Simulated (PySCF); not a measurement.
Choosing a molecule for a target property.

Species are written as SMILES; each is one conformer at its optimised geometry, gas phase, non-relativistic unless stated; the electronic structure was computed with PySCF and density fitting.

Dipoles, sizes and rotational constants follow the conformer. The torsions of the flexible species, by atom-mapped SMILES:
- `[O:1]=[P:2]([OH:3])([OH:4])[OH:5]`: H–O3–P2–O1 46°, H–O4–P2–O1 24°, H–O5–P2–O1 -179°

Question: Wanted: dipole moment below 1 D (B97-2/pcSseg-2) and HOMO energy above -7.7 eV (B97-2/pcSseg-2), at PBE0-D3(BJ)/def2-TZVP geometries. Which candidate meets both?
A. `N` (NH3)
B. `O=P(O)(O)O` (H3O4P)
C. `[CH3][Ge]([CH3])([CH3])[CH3]` (C4H12Ge)
D. `[AsH3]` (AsH3)

Answer: D. Computed values:
```
                               species  dipole moment  HOMO energy
[CH3][Ge]([CH3])([CH3])[CH3] (C4H12Ge)         0.00 D     -7.82 eV
                         [AsH3] (AsH3)         0.32 D     -7.62 eV
                               N (NH3)         1.60 D     -7.37 eV
                    O=P(O)(O)O (H3O4P)         3.28 D     -8.53 eV
```

Timing: 4 timed runs behind this (B97-2/pcSseg-2 NMR shielding; inputs of 4 to 17 atoms) took 0.95 to 68 s of wall time each, on one thread of Intel Xeon at 2.3 GHz. The hosts were shared, so the times are rough.
